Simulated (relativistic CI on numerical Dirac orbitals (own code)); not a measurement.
# Energy levels of Ds LXXV

Computed by Dirac-Coulomb-Breit CI, separate exchange-only KLI orbitals for each configuration, a model potential for QED, unscaled Slater integrals (own radial code, finite nucleus).

Configuration list (outside the closed core [Ar] 3d10): 4s²4p⁶, 4s²4p⁵4d, 4s²4p⁵4f, 4s4p⁶4d, 4s4p⁶4f, 4s²4p⁵5s, 4p⁶4d², 4p⁵4d³, 4p⁵4d²4f, 4p⁵4d²5s, 4p⁶4f², 4p⁵4d4f², 4p⁵4f³, 4p⁵4f²5s. Double excitations out of closed p, d and f shells are left out; levels of such configurations are missing from the list, as are those of other unlisted configurations, and high levels can miss mixing partners.

```
No.  Configuration  Term  J   E (Ry)    %  Landé g  Lifetime (s)
  1         4s²4p⁶    ¹S  0    0.000  100                       
  2       4s²4p⁵4d   ³P°  0   20.836  100                       
  3       4s²4p⁵4d   ³P°  1   21.650   61    1.115      1.73e-11
  4       4s²4p⁵4d   ³F°  3   21.798   54    1.055      1.39e-02
  5       4s²4p⁵4d   ³D°  2   22.003   53    1.057      1.55e-03
  6       4s²4p⁵4d   ³F°  4   32.429  100    1.237      5.84e-08
  7       4s²4p⁵4d   ¹D°  2   32.763   47    1.197      5.04e-08
  8       4s²4p⁵4d   ³D°  3   33.437   71    1.224      4.75e-08
  9       4s²4p⁵4d   ¹P°  1   35.729   59    1.022      1.85e-13
 10       4s²4p⁵4f    ³D  1   57.412  100    0.488      5.40e-13
 11       4s²4p⁵4f    ³G  4   58.083   54    1.024      4.97e-13
 12       4s²4p⁵4f    ³D  2   58.191   53    0.930      5.10e-13
 13       4s²4p⁵4f    ³F  3   58.534   51    0.987      4.77e-13
 14       4s²4p⁵4f    ³G  5   61.334  100    1.188      9.31e-13
 15       4s²4p⁵4f    ¹F  3   61.764   44    1.129      9.36e-13
 16       4s²4p⁵4f    ³F  4   62.218   71    1.168      9.04e-13
 17       4s²4p⁵4f    ¹D  2   62.252   62    0.993      1.10e-12
 18       4s²4p⁵4d   ³F°  2   82.841   74    0.752      1.09e-10
 19       4s²4p⁵4d   ³D°  1   85.259   47    0.825      2.48e-14
 20       4s²4p⁵4d   ³P°  2   94.065   47    1.274      1.34e-10
 21       4s²4p⁵4d   ³F°  3   94.387   44    1.097      9.48e-11
 22        4s4p⁶4d    ³D  1  100.274  100    0.487      2.21e-14
 23        4s4p⁶4d    ³D  2  100.756   66    1.094      2.28e-14
 24        4s4p⁶4d    ³D  3  111.204   99    1.317      2.34e-14
 25        4s4p⁶4d    ¹D  2  112.274   66    1.044      2.31e-14
 26       4s²4p⁵4f    ³G  3  119.293   73    0.812      4.91e-13
 27       4s²4p⁵4f    ³F  2  120.221   44    0.878      4.09e-13
 28       4s²4p⁵4f    ³D  3  123.032   53    1.192      4.91e-13
 29       4s²4p⁵4f    ³G  4  123.098   41    1.071      9.43e-13
 30        4s4p⁶4f   ³F°  2  136.663  100    0.655      2.27e-14
 31        4s4p⁶4f   ³F°  3  136.928   67    1.042      2.21e-14
 32       4s²4p⁵5s   ³P°  2  137.155  100    1.487      1.48e-11
 33       4s²4p⁵5s   ¹P°  1  137.452   66    1.153      2.03e-14
 34        4s4p⁶4f   ³F°  4  140.175  100    1.238      2.25e-14
 35        4s4p⁶4f   ¹F°  3  140.703   67    1.017      2.28e-14
 36       4s²4p⁵5s   ³P°  0  198.810  100               1.33e-11
 37       4s²4p⁵5s   ³P°  1  198.937   66    1.316      7.55e-14
 38         4p⁶4d²    ³F  2  201.275   69    0.775              
 39         4p⁶4d²    ³P  0  202.513   64                       
 40         4p⁶4d²    ³F  3  212.206  100    1.070              
 41         4p⁶4d²    ³P  2  212.740   50    1.159              
 42         4p⁶4d²    ¹G  4  212.948   77    1.044              
 43         4p⁶4d²    ³P  1  212.961  100    1.489              
 44     4p⁵4d³(2D)   ³D°  2  222.206   28    1.074              
 45     4p⁵4d³(2D)   ³P°  1  222.627   24    1.036              
 46     4p⁵4d³(2D)   ³P°  0  222.664   52                       
 47     4p⁵4d³(2D)   ³F°  3  222.835   26    1.055              
 48         4p⁶4d²    ³F  4  223.562   77    1.180              
 49         4p⁶4d²    ¹D  2  224.029   48    1.193              
 50         4p⁶4d²    ¹S  0  225.259   64                       
 51     4p⁵4d³(4F)   ⁵F°  3  232.569   37    1.257              
 52     4p⁵4d³(4P)   ⁵S°  2  232.926   23    1.418              
 53     4p⁵4d³(4F)   ⁵G°  4  232.938   30    1.174              
 54     4p⁵4d³(4F)   ⁵D°  1  233.265   40    1.017              
 55     4p⁵4d³(4F)   ⁵D°  2  233.280   38    1.172              
 56     4p⁵4d³(4F)   ⁵D°  0  233.410   42                       
 57     4p⁵4d³(2F)   ³G°  5  233.455   35    1.127              
 58     4p⁵4d³(2G)   ³H°  6  233.468   42    1.094              
 59     4p⁵4d³(4F)   ³G°  3  233.490   43    1.042              
 60     4p⁵4d³(2G)   ³F°  4  233.519   29    1.070              
 61     4p⁵4d³(4F)   ³G°  4  233.892   33    1.080              
 62     4p⁵4d³(4P)   ³D°  2  233.960   33    1.201              
 63     4p⁵4d³(2P)   ³S°  1  233.983   31    1.612              
 64     4p⁵4d³(2G)   ³G°  3  234.132   27    1.115              
 65     4p⁵4d³(2G)   ¹H°  5  234.433   32    1.058              
 66     4p⁵4d³(2D)   ³F°  4  234.924   44    1.185              
 67     4p⁵4d³(2D)   ³P°  2  235.151   32    1.210              
 68     4p⁵4d³(2D)   ³D°  3  235.728   47    1.220              
 69     4p⁵4d³(4P)   ³D°  1  236.382   45    0.724              
 70     4p⁵4d³(2G)   ³F°  2  236.517   53    0.823
```

Energies count from the lowest computed level; ° marks odd parity; lifetimes are radiative, by E1, M1, E2, M2, E3 decay to levels of this space only; some are left blank where a channel outside the calculation adds to the decay or the decay crosses a small, uncertain gap. Percentages are summed over parent terms; the parents shown are those of the largest component, closed shells are left out there.

The mean weight of the leading LS term, summed over parents, in these 70 levels is 59 %, and that of the leading jj configuration (from the same eigenvectors) 99 %, so jj coupling describes them better and the LS labels are nominal.

At this charge energies of transitions that change n are usually good to better than 1 %, and those within a shell (Δn = 0) to a few per cent.

LS names give the leading component of a level, which can be under half, so a name can repeat, a term be missing and a line seem to break the LS rules.

Cost: the calculation behind this took 1.3 s (wall time) on one thread of Arm Neoverse V1. The host was shared with other jobs, which can slow a run.
